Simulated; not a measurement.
H6BP, charge +1, doublet, at a GFN2-xTB geometry (a state made from the parent by changing its charge; the spin is typed, not shown lowest); HF/def2-SVP.

Here is a job for the program.
Input:
```yaml
crystal:
  periodic: [false, false, false]
  atoms:
    - {symbol: B, position_ang: [0.45246787, 1.03175198, 0.70924270]}
    - {symbol: H, position_ang: [1.55663385, 1.12076363, 1.16677293]}
    - {symbol: H, position_ang: [0.54786695, 1.94634000, -0.05385383]}
    - {symbol: H, position_ang: [-0.12513580, 0.99820092, 1.75477456]}
    - {symbol: P, position_ang: [-0.19992142, -0.43646577, -0.30320099]}
    - {symbol: H, position_ang: [0.47015962, -0.69637951, -1.47983857]}
    - {symbol: H, position_ang: [-1.50405231, -0.32751939, -0.73136377]}
    - {symbol: H, position_ang: [-0.20899039, -1.65317897, 0.34530999]}
basis:
  gaussian:
    orbitals: def2-SVP
hamiltonian:
  xc: hf
total_charge: 1
magnetization: {spin_polarized: true, initial_magnetization: 1}
```

What the program printed (banner, timings and long lists left out):

```
Functional definition: HF
612 factors; integrals over basis functions are off by at most 1.3e-3 eV
mean field evaluation 1: about -10023.0795 eV, gradient 1.3e1 eV
mean field evaluation 2: about -10023.0808 eV, gradient 1.3e1 eV
mean field evaluation 4: about -10024.7690 eV, gradient 1.6e0 eV
mean field evaluation 8: about -10024.8384 eV, gradient 1.2e-1 eV
mean field evaluation 16: about -10024.3827 eV, gradient 1.8e0 eV
mean field evaluation 32: about -10024.7678 eV, gradient 1.6e0 eV
mean field -10024.83930983 eV, -368.4060495561 hartree, gradient 1.8e-5 eV, S^2 0.769210; 0 other end points of the search recorded, 0 dependent functions left out
reference -10024.83930983 eV, -368.4060495561 hartree; 13, 12 occupied and 49, 50 virtual orbitals, 612 factors
Total energy: -10024.83930983 eV, -368.4060495561 hartree
```
